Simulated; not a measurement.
Results of a calculation; reference values are marked as such.
The berkelium ion Bk+, configuration [Hg] 5f9 6p5 7s2 (not the ground configuration).

Code: a radial shooting solver on a logarithmic mesh with Libxc functionals. Model: scalar-relativistic Kohn-Sham, PBE, spin-polarised, spherical densities, point nucleus; open shells are filled with parallel spins first (spin-orbit coupling, left out, can overturn this in heavy ions).

Energy parts (hartree):
| part | energy |
|---|---|
| total | -32076.5736 |
| kinetic | 38746.7052 |
| electron-nucleus | -82111.2824 |
| Hartree | 11808.0290 |
| exchange-correlation | -520.0255 |

Orbitals (lengths in bohr, moments of r in powers of bohr; <r^-3> diverges for s and p1/2):
orbital	occ.	eigenvalue (hartree)	<r^-3>	<r^2>
1s up	1	-4864.978	-	0.0002237
1s down	1	-4864.977	-	0.0002237
2s up	1	-928.7935	-	0.003321
2s down	1	-928.7920	-	0.003321
2p up	3	-755.1753	59770	0.003069
2p down	3	-755.1734	59770	0.003069
3s up	1	-238.7022	-	0.02130
3s down	1	-238.6790	-	0.02130
3p up	3	-191.1592	14810	0.02340
3p down	3	-191.1346	14810	0.02340
3d up	5	-153.5400	1561	0.01958
3d down	5	-153.5205	1561	0.01958
4s up	1	-62.93550	-	0.09719
4s down	1	-62.91975	-	0.09720
4p up	3	-47.45668	4005	0.1153
4p down	3	-47.44343	4004	0.1153
4d up	5	-33.14175	389.0	0.1250
4d down	5	-33.12699	388.9	0.1250
4f up	7	-18.39385	88.87	0.1203
4f down	7	-18.37099	88.86	0.1202
5s up	1	-14.58667	-	0.4040
5s down	1	-14.51446	-	0.4025
5p up	3	-9.69724	1000	0.5198
5p down	3	-9.60471	1007	0.5174
5d up	5	-4.89584	80.64	0.7098
5d down	5	-4.78433	81.43	0.7057
5f up	7	-0.56433	9.079	1.739
5f down	2	-0.44413	8.930	1.867
6s up	1	-2.44054	-	1.939
6s down	1	-2.31526	-	1.966
6p up	3	-1.28248	158.3	3.038
6p down	2	-1.18166	150.7	3.160
7s up	1	-0.39884	-	12.93
7s down	1	-0.38068	-	13.69

The highest occupied level is 7s down at -10.359 eV. Summed over all electrons, <r^2> = 77.08 bohr^2, which gives a Langevin (diamagnetic) susceptibility term of -61.1 x 10^-6 cm^3/mol. Spin moment in Bohr magnetons: 6.

Cost: the run behind this took 0.42 s of wall time on one thread (processor not recorded).
